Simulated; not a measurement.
Al(NCO)3 (AlC₃N₃O₃). The state is a singlet with charge 0. Geometry PBE0-D4/def2-SVP, basis def2-TZVP.

Cartesian coordinates in Å:
```
Al 0.002 0.001 0.001
N -0.266 -1.696 -0.361
C -0.450 -2.857 -0.610
O -0.629 -3.983 -0.851
N -1.116 0.863 1.043
C -1.886 1.448 1.757
O -2.632 2.015 2.449
N 1.388 0.835 -0.681
C 2.335 1.409 -1.147
O 3.254 1.965 -1.600
```

```csv
run,HOMO (eV),LUMO (eV)
A,-11.52,0.50
B,-7.34,-2.21
C,-8.84,-1.58
D,-7.43,-2.37
E,-7.74,-2.04
F,-9.07,-1.38
```

LC-ωPBE has ω = 0.4 bohr⁻¹.

**Question.** The runs used LC-ωPBE, PBE, PBE0, r2SCAN, r2SCAN0, revPBE. Estimate which is which.

**Answer.** A LC-ωPBE (range-separated); B revPBE (0 % exact exchange); C PBE0 (25 % exact exchange); D PBE (0 % exact exchange); E r2SCAN (0 % exact exchange); F r2SCAN0 (25 % exact exchange). Exact exchange lowers occupied and raises empty levels; among semilocal functionals meta-GGAs tend to open the gap a little, and such runs are hard to tell apart. The gap grows from 5.07 eV (PBE) to 12.01 eV (LC-ωPBE).

Cost: 6 timed runs behind this (inputs of 10 atoms) took 3.2 to 8.5 s of wall time each (median 6 s), on 4 threads of AMD EPYC 7R43. Among them: PBE0-D4/def2-TZVP single point, 6 s; LC-wPBE/def2-TZVP single point, 6 s. This isn't a like-for-like benchmark. The hosts were shared, and the program was a development build.
